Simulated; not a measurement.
Results of a calculation; reference values are marked as such.
The selenium ion Se2+, 32 electrons, occupied as [Ar] 3d10 4p2 4d2 (not the ground configuration).

Level of theory: Dirac Kohn-Sham, LDA (Slater exchange, Perdew-Zunger correlation), spin-unpolarised, spherical densities, finite nucleus; open shells are shared between the two j in proportion to 2j + 1; Fermi nuclear charge, rms radius 4.14 fm (a radial shooting solver on a logarithmic mesh with Libxc functionals).

Energy parts (eV):
| part | energy |
|---|---|
| total | -65951.152 |
| kinetic | 67507.173 |
| electron-nucleus | -158344.971 |
| Hartree | 27162.589 |
| exchange-correlation | -2275.942 |

Orbitals (lengths in bohr, moments of r in powers of bohr; <r^-3> diverges for s and p1/2):
orbital	occ.	eigenvalue (eV)	<r^2>	<r^-3>	<r^4>	small-component weight
1s1/2	2	-12513.48	0.002623	-	0.00001771	1.51e-02
2s1/2	2	-1636.954	0.04535	-	0.003563	2.97e-03
2p1/2	2	-1473.483	0.03491	-	0.002461	2.97e-03
2p3/2	4	-1431.788	0.03637	1176	0.002650	2.90e-03
3s1/2	2	-245.4189	0.3802	-	0.2307	7.06e-04
3p1/2	2	-189.4290	0.3977	-	0.2695	6.56e-04
3p3/2	4	-183.5316	0.4121	167.8	0.2891	6.38e-04
3d3/2	4	-86.4571	0.4810	20.63	0.5049	5.18e-04
3d5/2	6	-85.5512	0.4874	19.99	0.5181	5.13e-04
4s1/2	0	-44.1034	2.990	-	13.64	1.24e-04
4p1/2	0.666667	-31.4394	3.918	-	24.16	9.68e-05
4p3/2	1.33333	-30.8165	4.034	17.85	25.58	9.46e-05
4d3/2	0.8	-14.1801	8.760	1.237	126.7	4.81e-05
4d5/2	1.2	-14.1268	8.822	1.206	128.4	4.79e-05
5p1/2	0	-10.3222	21.96	-	691.3	2.63e-05
5p3/2	0	-10.1857	22.43	3.929	720.6	2.59e-05

The highest occupied level is 4d5/2 at -14.127 eV. The configuration is held as typed, so some empty levels lie below it. The electron density at the nucleus is 3.951e+04 e/bohr^3. Summed over all electrons, <r^2> = 33.95 bohr^2, which gives a Langevin (diamagnetic) susceptibility term of -26.9 x 10^-6 cm^3/mol.

Run time: the calculation behind this took 0.12 s of wall time on one thread (processor not recorded).
